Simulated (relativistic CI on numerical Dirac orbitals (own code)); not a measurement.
Lv⁴²⁺: sensitivity of the levels to the model

Base calculation: Dirac-Coulomb-Breit CI, orbitals from a KLI potential per configuration, QED by a radiative potential, unscaled Slater integrals.

Configurations in the expansion (outside the closed core [Kr] 4d10 4f14): 5s2.5p6.5d6, 5s2.5p6.5d5.5f, 5s2.5p5.5d7, 5s2.5p6.5d5.5g, 5s2.5p6.5d5.6s, 5s2.5p5.5d6.5f, 5s.5p6.5d7, 5s2.5p6.5d4.5f.6s, 5s2.5p6.5d5.6p, 5s2.5p5.5d6.5g, 5s.5p6.5d6.5f, 5s2.5p6.5d4.6s.6p, 5s2.5p6.5d5.7s, 5s2.5p6.5d5.8s, 5s2.5p6.5d4.6s2, 5s2.5p6.5d3.5f.6s2, 5s2.5p6.5d3.5g.6s2, 5s2.5p5.5d4.5f.6s2, 5p6.5d8, 5p5.5d9, 5p5.5d8.5f. Double excitations out of closed p, d and f shells are left out; levels of such configurations are missing from the list, as are those of other unlisted configurations, and high levels can miss mixing partners. These lack a partner that the ground configuration has and come out too high: 5s2.5p5.5d6.5g.

Variants: (1) QED terms removed. Shifts of the energy above 5s2.5p6.5d6 3F_4, in cm⁻¹, for the lowest level and the first level of each name with at least 55 % of one term (blank where a level changes its place among those of its configuration and J or its character, or is not in the variant):

| Level | Base | Δ(1) |
| --- | --- | --- |
| 5s2.5p6.5d6 3F_4 | 0 | 0 |
| 5s2.5p6.5d6 3P_0 | 86784 | -18 |
| 5s2.5p6.5d6 3G_5 | 392294 | -626 |
| 5s2.5p6.5d6 3H_6 | 393675 | -626 |
| 5s2.5p6.5d6 3P_1 | 459456 | -634 |
| 5s2.5p6.5d6 3F_3 | 464896 | -630 |
| 5s2.5p6.5d6 5D_2 | 751245 | -1261 |
| 5s2.5p6.5d6 5D_0 | 759905 | -1263 |
| 5s2.5p6.5d6 3H_5 | 782103 | -1259 |
| 5s2.5p6.5d6 1I_6 | 793096 | -1258 |
| 5s2.5p6.5d6 1S_0 | 970289 | -1264 |
| 5s2.5p5.5d7 5G°_6 | 1835840 | +4200 |
| 5s2.5p5.5d7 3P°_0 | 1860242 | +4220 |

At this charge energies of transitions that change n are usually good to better than 1 %, and those within a shell (Δn = 0) to a few per cent.

Ionisation energy from the two ground configurations alone: base 1604.2 eV.

LS names give the leading component of a level, which can be under half, so a name can repeat, a term be missing and a line seem to break the LS rules.

Cost: of two timed runs behind this, the shorter took 21 s of wall time and the longer 26 s, on one thread of Arm Neoverse N1. The hosts were shared with other jobs, which can slow a run.
